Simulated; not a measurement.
The numbers below are computed, except where a source is named.
Fr16.9+, 70.1 electrons, occupied as [Xe] 4f14 5d(3/2: 2.1, 5/2: 0) (fractional occupations, a model configuration).

Code: a radial shooting solver on a logarithmic mesh with Libxc functionals. Model: Dirac Kohn-Sham, PBE, spin-unpolarised, spherical densities, finite nucleus; Fermi nuclear charge, rms radius 5.6951 fm.

Energy parts (hartree):
total: -24223.5173
kinetic: 28855.4619
electron-nucleus: -60935.6147
Hartree: 8276.4932
exchange-correlation: -419.8578

Orbitals (lengths in bohr, moments of r in powers of bohr; <r^-3> diverges for s and p1/2):
orbital  occ.  eigenvalue (hartree)      <r>  <r^-3>       <r^4>      <r^2>
1s1/2       2             -3728.270  0.01481       -   2.628e-07  0.0003058
2s1/2       2             -691.9140  0.06148       -  0.00003663   0.004545
2p1/2       2             -666.8915  0.05011       -  0.00002125   0.003164
2p3/2       4             -559.9817  0.05966   28880  0.00003692   0.004336
3s1/2       2             -180.1060   0.1598       -    0.001308    0.02937
3p1/2       2             -168.6601   0.1505       -    0.001120    0.02652
3p3/2       4             -144.3780   0.1678    6999    0.001677    0.03272
3d3/2       4             -125.7361   0.1452    1238    0.001078    0.02473
3d5/2       6             -120.6709   0.1504   982.4    0.001213    0.02640
4s1/2       2             -52.90559   0.3493       -     0.02727     0.1378
4p1/2       2             -47.81604   0.3486       -     0.02814     0.1384
4p3/2       4             -41.63869   0.3835    1796     0.04078     0.1671
4d3/2       4             -33.38183   0.3828   294.3     0.04415     0.1689
4d5/2       6             -32.22600   0.3935   227.9     0.04902     0.1782
4f5/2       6             -21.42068   0.3884   54.17     0.05655     0.1773
4f7/2       8             -21.13304   0.3938   51.08     0.05944     0.1820
5s1/2       2             -19.77761   0.7213       -      0.4629     0.5796
5p1/2       2             -17.80905   0.7478       -      0.5442     0.6251
5p3/2       4             -16.27297   0.8103   454.9      0.7435     0.7329
5d3/2     2.1             -13.23678   0.8796   67.09       1.067     0.8688
5d5/2       0             -12.97423   0.8978   52.44       1.155     0.9046

The highest occupied level is 5d3/2 at -360.19 eV. The electron density at the nucleus is 4.087e+06 e/bohr^3.

The calculation behind this took 0.2 s of wall time on one thread (processor not recorded).
